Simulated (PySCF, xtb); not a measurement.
CH6AlClSi, SMILES [CH3][Al]([SiH3])[Cl].

GFN2-xTB (xtb 6.7.1) at its own geometry gives an orbital gap of 3.61 eV and a dipole moment of 1.44 D.

Geometry: PBE0-D3(BJ)/def2-SVP. The structure was generated by enumeration; whether it is a known compound was not checked.

**Question.** What does PySCF with HF/def2-TZVP give? (An estimate is asked for; the answer gives what the named calculation found.)

**Answer.** gap 11.36 eV (levels -10.16 and 1.20 eV), dipole 1.91 D.
